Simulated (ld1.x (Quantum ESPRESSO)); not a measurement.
**Varying the RRKJ potential for uranium**

Base potential:

ld1.x (Quantum ESPRESSO) 7.5 input, shortened:

```
&input
   title='U', zed=92., rel=1, dft='PBE', iswitch=3,
   config='[Rn] 5f3 6d1 7s1 7p0'
 /
 &inputp
   pseudotype=2, tm=.false., rho0=0.005, lloc=1,
   nlcc=.true., new_core_ps=.true., rcore=0.85
 /
4
6S  1  0   2.00   0.00  1.55  1.55  0.0
5D  3  2  10.00   0.00  1.10  1.10  0.0
5F  4  3   3.00   0.00  1.25  1.25  0.0
6P  2  1   6.00   0.00  2.00  2.00  0.0
 &test
   configts(1)='5d10 5f3 6s2 6p6 6d1 7s1 7p0'
 /
```

Occupied shells without a wave of their own: 6d, 7s. They enter only through the test configuration that unscreens the potential, and ld1.x also counts them in the model core charge.

Cutoffs, loose and tight: the cutoffs (Ry, on a coarse ladder) from which the occupation-weighted sum of valence levels, in a spherical-Bessel basis at the reference potential, stays within 10 and 1 mRy of its value at 400 Ry. They do not see the model core or the augmentation charge, which bear on the density cutoff. Test errors are all-electron minus pseudo excitation energies from the reference, over the configurations 5d10 5f3 6s2 6p6 6d1 7s2 7p0; 5d10 5f3 6s2 6p6 6d1 7s0 7p0; 5d10 5f3 6s2 6p6 6d0 7s0 7p0; 5d10 5f3 6s2 6p6 6d1 7s0 7p1; 5d10 5f3 6s2 6p6 6d2 7s1 7p0; 5d10 5f3 6s2 6p5 6d1 7s2 7p0; 5d10 5f2 6s2 6p6 6d1 7s2 7p0. A dash means not determined; rows that change the core or the reference have their own tests. The largest error is taken over the tests solved by every variant that gives reliable tests at all: 5d10 5f2 6s2 6p6 6d1 7s2 7p0; 5d10 5f3 6s2 6p5 6d1 7s2 7p0; 5d10 5f3 6s2 6p6 6d0 7s0 7p0; 5d10 5f3 6s2 6p6 6d1 7s0 7p0.

With those shells counted twice in exchange and correlation these files are broken, and their errors move erratically; no question is asked of them.

```tsv
change	outcome	cutoff, loose	cutoff, tight	bound ghosts	largest test error (meV)
base	generated, misses its reference levels by 1.31 eV	160 Ry	260 Ry	none	+1548
core [Xe] 4f14 5d10, valence charge 14; reference 5f3 6s2 6p6 6d1 7s1.75 7p0; waves now 6s (bound): rc 1.85 bohr; 6d (bound): rc 4.05 bohr; 5f (bound): rc 1.30 bohr; 6p (bound): rc 2.30 bohr; core correction none	generated, misses its reference levels by 0.45 eV	100 Ry	110 Ry	none	-1263
wave 5f (bound): rc 1.25 bohr becomes 5f (bound): rc 0.92 bohr	generated, misses its reference levels by 1.31 eV	160 Ry	300 Ry	none	+1548
reference 5d10 5f3 6s2 6p6 6d2 7s1 7p0	failed: run_pseudo: Errors in PS-KS equation	–	–	–	–
functional LDA (PZ)	generated, misses its reference levels by 1.31 eV	160 Ry	230 Ry	none	+1344
wave 5d (bound): rc 1.10 bohr becomes 5d (bound): rc 1.34 bohr	generated, misses its reference levels by 1.32 eV	100 Ry	120 Ry	none	+1553
wave 6s (bound): rc 1.55 bohr becomes 6s (bound): rc 0.94 bohr	failed: compute_chi: n is too large	–	–	–	–
all radii but the core radius scaled by about 0.81 (s 1.26, p 1.62, d 0.88, f 1.00 bohr)	generated, misses its reference levels by 1.32 eV	260 Ry	over 300 Ry	none	+1508
```

Cost: 8 timed runs behind this (2 unconverged or failed) lasted 0.21 to 6.6 s of wall time each (median 3 s), on one thread (processor not recorded).
